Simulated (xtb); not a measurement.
xtb input (GFN2-xTB):

```bash
xtb mol.xyz --gfn 2 --ohess tight --chrg 0 --uhf 1
```
mol.xyz:
```
17

C     -1.79639716     0.97896893     0.68415958
C     -0.65883788    -0.00263720     0.57348472
C     -1.16128899    -1.29180206    -0.04426786
C      0.51072465     0.62210352    -0.12532612
C      1.79517490    -0.24053181    -0.17279439
O      2.84398121     0.49046094    -0.80783473
H     -2.15187220     1.30252192    -0.30170723
H     -1.41428866     1.94894393     1.21465824
H     -2.57715291     0.60905269     1.30323690
H     -1.97494838    -1.68021246     0.47495295
H     -1.40581625    -1.10545576    -1.06271820
H     -0.34430296    -2.04789939    -0.05568950
H      0.26940579     0.87690277    -1.19214745
H      0.79685120     1.61652925     0.31706176
H      2.11207805    -0.50058148     0.78238040
H      1.63062781    -1.15953855    -0.73166867
H      3.65353536    -0.09410582    -0.85196087
```

Output:

```
-----------------------------------------------------------
     |                   =====================                   |
     |                           x T B                           |
     |                   =====================                   |
     |                         S. Grimme                         |
     |          Mulliken Center for Theoretical Chemistry        |
     |                    University of Bonn                     |
      -----------------------------------------------------------

   xtb is free software: you can redistribute it and/or modify it under
   the terms of the GNU Lesser General Public License as published by
   the Free Software Foundation, either version 3 of the License, or
   (at your option) any later version.

   xtb is distributed in the hope that it will be useful,
   but WITHOUT ANY WARRANTY; without even the implied warranty of
   MERCHANTABILITY or FITNESS FOR A PARTICULAR PURPOSE.  See the
   GNU Lesser General Public License for more details.

   Cite this work as:
   * C. Bannwarth, E. Caldeweyher, S. Ehlert, A. Hansen, P. Pracht,
     J. Seibert, S. Spicher, S. Grimme, WIREs Comput. Mol. Sci., 2020, 11,
     e01493. DOI: 10.1002/wcms.1493

   for GFN2-xTB:
   * C. Bannwarth, S. Ehlert and S. Grimme., J. Chem. Theory Comput., 2019,
     15, 1652-1671. DOI: 10.1021/acs.jctc.8b01176
   for GFN1-xTB:
   * S. Grimme, C. Bannwarth, P. Shushkov, J. Chem. Theory Comput., 2017,
     13, 1989-2009. DOI: 10.1021/acs.jctc.7b00118
   for GFN0-xTB:
   * P. Pracht, E. Caldeweyher, S. Ehlert, S. Grimme, ChemRxiv, 2019, preprint.
     DOI: 10.26434/chemrxiv.8326202.v1
   for GFN-FF:
   * S. Spicher and S. Grimme, Angew. Chem. Int. Ed., 2020, 59, 15665-15673.
     DOI: 10.1002/anie.202004239

   for ALPB and GBSA implicit solvation:
   * S. Ehlert, M. Stahn, S. Spicher, S. Grimme, J. Chem. Theory Comput.,
     2021, 17, 4250-4261. DOI: 10.1021/acs.jctc.1c00471

   for ddCOSMO and CPCM-X implicit solvation:
   * M. Stahn, S. Ehlert, S. Grimme, J. Phys. Chem. A,
     2023, XX, XXXX-XXXX. DOI: 10.1021/acs.jpca.3c04382

   for DFT-D4:
   * E. Caldeweyher, C. Bannwarth and S. Grimme, J. Chem. Phys., 2017,
     147, 034112. DOI: 10.1063/1.4993215
   * E. Caldeweyher, S. Ehlert, A. Hansen, H. Neugebauer, S. Spicher,
     C. Bannwarth and S. Grimme, J. Chem. Phys., 2019, 150, 154122.
     DOI: 10.1063/1.5090222
   * E. Caldeweyher, J.-M. Mewes, S. Ehlert and S. Grimme, Phys. Chem. Chem. Phys.
     2020, 22, 8499-8512. DOI: 10.1039/D0CP00502A

   for sTDA-xTB:
   * S. Grimme and C. Bannwarth, J. Chem. Phys., 2016, 145, 054103.
     DOI: 10.1063/1.4959605

   in the mass-spec context:
   * V. Asgeirsson, C. Bauer and S. Grimme, Chem. Sci., 2017, 8, 4879.
[...]

           -------------------------------------------------
          |               Frequency Printout                |
           -------------------------------------------------
 projected vibrational frequencies (cm⁻¹)
eigval :       -0.00    -0.00    -0.00    -0.00     0.00     0.00
eigval :       33.39    67.34    75.36    84.11   146.51   267.31
eigval :      307.73   335.18   387.15   466.42   813.33   832.91
eigval :      958.95   963.23   979.78  1023.79  1031.43  1035.78
eigval :     1077.97  1176.23  1193.19  1261.35  1280.18  1316.93
eigval :     1318.65  1358.25  1394.71  1406.99  1468.32  1471.03
eigval :     1479.16  1482.42  1490.11  1493.85  2860.86  2868.84
eigval :     2875.76  2892.90  2964.77  2971.02  2972.25  2991.45
eigval :     3022.91  3032.36  3560.30
 reduced masses (amu)
   1: 11.71   2: 11.15   3: 10.77   4: 11.56   5: 10.83   6:  8.87   7:  5.10   8:  4.05
   9:  3.37  10:  8.38  11:  8.94  12:  2.11  13: 11.01  14:  8.72  15:  7.47  16: 10.33
  17:  2.51  18:  9.76  19:  2.96  20:  9.39  21:  3.30  22:  5.28  23:  5.52  24:  5.02
  25: 12.39  26:  3.87  27:  2.67  28:  2.91  29:  3.92  30:  9.54  31:  8.49  32:  3.94
  33:  3.00  34:  2.85  35:  1.84  36:  1.91  37:  1.67  38:  1.91  39:  1.78  40:  1.71
  41:  1.98  42:  1.76  43:  1.76  44:  1.42  45:  1.84  46:  1.62  47:  1.63  48:  1.61
  49:  1.71  50:  1.71  51:  1.88
 IR intensities (km·mol⁻¹)
   1:  0.27   2:  0.39   3:  0.29   4:  0.21   5:  0.14   6:  1.54   7:  1.30   8:  0.80
   9:  1.43  10:  4.61  11:  1.60  12:152.54  13: 14.03  14:  6.14  15:  0.88  16:  4.21
  17:  0.28  18:  4.79  19:  0.28  20: 12.94  21:  0.02  22:  2.88  23:  0.42  24:  9.87
  25: 90.36  26: 16.74  27: 46.93  28:  0.54  29: 13.88  30: 49.59  31: 26.21  32: 15.54
  33:  3.74  34:  2.02  35:  0.11  36:  2.70  37:  1.03  38:  2.37  39:  1.64  40:  5.16
  41: 58.55  42: 31.63  43: 46.73  44: 68.82  45: 39.28  46: 29.18  47: 37.61  48: 47.01
  49: 40.06  50: 34.97  51:  6.25
 Raman intensities (Ä⁴*amu⁻¹)
   1:  0.00   2:  0.00   3:  0.00   4:  0.00   5:  0.00   6:  0.00   7:  0.00   8:  0.00
   9:  0.00  10:  0.00  11:  0.00  12:  0.00  13:  0.00  14:  0.00  15:  0.00  16:  0.00
  17:  0.00  18:  0.00  19:  0.00  20:  0.00  21:  0.00  22:  0.00  23:  0.00  24:  0.00
  25:  0.00  26:  0.00  27:  0.00  28:  0.00  29:  0.00  30:  0.00  31:  0.00  32:  0.00
  33:  0.00  34:  0.00  35:  0.00  36:  0.00  37:  0.00  38:  0.00  39:  0.00  40:  0.00
  41:  0.00  42:  0.00  43:  0.00  44:  0.00  45:  0.00  46:  0.00  47:  0.00  48:  0.00
  49:  0.00  50:  0.00  51:  0.00
 output can be read by thermo (or use thermo option).
 writing <g98.out> molden fake output.
 recommended (thermochemical) frequency scaling factor: 1.0
           -------------------------------------------------
          |             Thermodynamic Functions             |
           -------------------------------------------------

c1  symmetry found (for desy threshold:  0.10E+00) used in thermo

          ...................................................
          :                      SETUP                      :
          :.................................................:
          :  # frequencies                          45      :
          :  # imaginary freq.                       0      :
          :  linear?                             false      :
          :  only rotor calc.                    false      :
          :  symmetry                               c1      :
          :  rotational number                       1      :
          :  scaling factor                  1.0000000      :
          :  rotor cutoff                   50.0000000 cm⁻¹ :
          :  imag. cutoff                  -20.0000000 cm⁻¹ :
          :.................................................:

    mode    ω/cm⁻¹     T·S(HO)/kcal·mol⁻¹    T·S(FR)/kcal·mol⁻¹   T·S(vib)
   ------------------------------------------------------------------------
Note: The following floating-point exceptions are signalling: IEEE_UNDERFLOW_FLAG IEEE_DENORMAL
normal termination of xtb
       1     33.39    -1.67472 ( 16.59%)    -1.17549 ( 83.41%)    -1.25831
       2     67.34    -1.26105 ( 76.69%)    -0.96802 ( 23.31%)    -1.19275
       3     75.36    -1.19508 ( 83.76%)    -0.93474 ( 16.24%)    -1.15281
       4     84.11    -1.13076 ( 88.90%)    -0.90221 ( 11.10%)    -1.10539
       5    146.51    -0.81010 ( 98.66%)    -0.73792 (  1.34%)    -0.80913
       6    267.31    -0.48107 ( 99.88%)    -0.55985 (  0.12%)    -0.48117
   ------------------------------------------------------------------------

   temp. (K)  partition function   enthalpy   heat capacity  entropy
                                   cal/mol     cal/K/mol   cal/K/mol   J/K/mol
 298.15  VIB  0.155E+04             3904.968     21.931     25.843
         ROT  0.201E+06              888.752      2.981     27.250
         INT  0.312E+09             4793.720     24.912     53.093
         TR   0.787E+27             1481.254      4.968     39.290
         TOT                        6274.9743    29.8797    92.3828   386.5297

       T/K    H(0)-H(T)+PV         H(T)/Eh          T*S/Eh         G(T)/Eh
   ------------------------------------------------------------------------
    298.15    0.999981E-02    0.156924E+00    0.438941E-01    0.113030E+00
   ------------------------------------------------------------------------

         :::::::::::::::::::::::::::::::::::::::::::::::::::::
         ::                  THERMODYNAMIC                  ::
         :::::::::::::::::::::::::::::::::::::::::::::::::::::
         :: total free energy         -20.188193774439 Eh   ::
         ::.................................................::
         :: total energy              -20.301224213677 Eh   ::
         :: zero point energy           0.146924690888 Eh   ::
         :: G(RRHO) w/o ZPVE           -0.033894251651 Eh   ::
         :: G(RRHO) contrib.            0.113030439237 Eh   ::
         :::::::::::::::::::::::::::::::::::::::::::::::::::::

optimized geometry written to: xtbopt.xyz

           -------------------------------------------------
          | TOTAL ENERGY              -20.301224213677 Eh   |
          | TOTAL ENTHALPY            -20.144299714777 Eh   |
          | TOTAL FREE ENERGY         -20.188193774439 Eh   |
          | GRADIENT NORM               0.000199002124 Eh/α |
          | HOMO-LUMO GAP               9.071044671181 eV   |
           -------------------------------------------------

------------------------------------------------------------------------
------------------------------------------------------------------------
 total:
 SCF:
 ANC optimizer:
 analytical hessian:
```
